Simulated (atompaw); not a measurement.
# LDA (PW92) PAW (atompaw) dataset for gold (Au), scalar-relativistic all-electron reference.

```json
{"Element": "Au (Z = 79)", "Generator": "atompaw 4.2.0.5", "Type": "PAW", "Functional": "LDA (PW92)", "Relativity": "scalar-relativistic", "Frozen core": "[Kr] 4d10 4f14 5s2", "Valence charge": "17", "Reference configuration": "5p6 5d10 6s1 6p0", "Partial waves": "6s (bound); 6s channel at 0.1 Ry; 5p (bound); 6p (bound, empty); 5d (bound); 5d channel at 2.15 Ry", "Local potential": "ultrasoft scheme with l = 3 at -0.5 Ry, radius 1.75 bohr", "Core correction": "smooth core density matched at 1.25 bohr", "Augmentation charge": "sinc compensation charge, radius 2.45 bohr; PAW radius 2.50 bohr; waves and projectors: bloechl"}
```

All-electron outer shells of the reference configuration (LDA (PW92), scalar-relativistic, ld1.x):

| shell | level (eV) | outermost node (bohr) | outermost maximum (bohr) |
| --- | --- | --- | --- |
| 5s | -108.78 | 0.48 | 0.84 |
| 4f | -81.58 | – | 0.37 |
| 5p | -60.06 | 0.52 | 0.96 |
| 5d | -7.12 | 0.56 | 1.21 |
| 6s | -6.08 | 1.11 | 2.32 |
| 6p | -0.88 | 1.32 | 3.51 |

**Question.** Does the generator finish with these settings?

**Answer.** No. atompaw 4.2.0.5 stopped with "atompaw: The overlap operator has at least one negative eigenvalue!": the overlap operator built from these waves and projectors is not positive definite.

Run time: the atompaw run behind this lasted 5.8 s of wall time on one thread (processor not recorded).
